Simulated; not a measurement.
Compare A (`B[SiH2][SiH](C)F`) with its isomer B (`FC([SiH3])B[SiH3]`).

Program: an electronic-structure code. Geometries: PBE0-D4/def2-TZVP. ΔE: electronic, gas phase. CCSD(T)/CBS adds triple-zeta CCSD(T) − MP2 to the extrapolated MP2 energy (def2 sets, frozen cores). Functionals use def2-TZVPP. B3LYP here is the variant with VWN-RPA as its local correlation; programs differ in this. One conformer a species, not always the lowest.

Question: Which is lower in electronic energy at CCSD(T)/CBS, and by how much? (Best estimate.)

Answer: The calculation gave: A, by 231.4 kJ/mol.

Question: Give E(B) − E(A) in kJ/mol with HF/def2-TZVPP, B2PLYP, CCSD(T)/def2-TZVPP, PBE0-D4, MP2/def2-TZVPP, PBE-D4, B3LYP-D4. (Best estimate.)

Answer: Computed: HF/def2-TZVPP 247.5, B2PLYP 229.1, CCSD(T)/def2-TZVPP 226.3, PBE0-D4 218.9, MP2/def2-TZVPP 233.0, PBE-D4 208.4, B3LYP-D4 221.3. None reverses the order clearly.

Largest T1 diagnostic: 0.014.

In def2-TZVPP, CCSD(T) changes the Hartree–Fock value by −21.2 kJ/mol (the triples alone add −5.1 kJ/mol) and MP2 changes it by −14.5 kJ/mol. From PBE to PBE0 (25 % exact exchange), in def2-TZVPP and without D4, E(B) − E(A) moves by +9.9 kJ/mol.

Wall times of runs on species here (13 atoms): PBE-D4/def2-TZVPP single point (2 runs), 2.5 to 3.6 s each; CCSD(T)/def2-TZVPP single point (2 runs), 2.8 to 3 min each. They ran on 4 threads of AMD EPYC 7B13 or Intel Xeon Platinum 8259CL. The hosts were shared, so the times are rough. The program was a development build.
